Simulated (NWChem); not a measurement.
|  | SMILES | formula | geometry optimised at |
|---|---|---|---|
| A | [In][Cl] | InCl, singlet | PBE0/def2-SVP |
| B | ICI | CH2I2 | PBE0/def2-SVP |
| C | BN | BNH4 | PBE0/def2-SVP |
| D | [Li][Cl] | LiCl | B3LYP/6-31G* (spherical d) |

Question: Rank by dipole moment, lowest first, as NWChem gives it at B3LYP/def2-TZVP; def2 core potentials past Kr.

Answer: B (1.16 D), C (2.00 D), A (3.60 D), D (7.09 D)
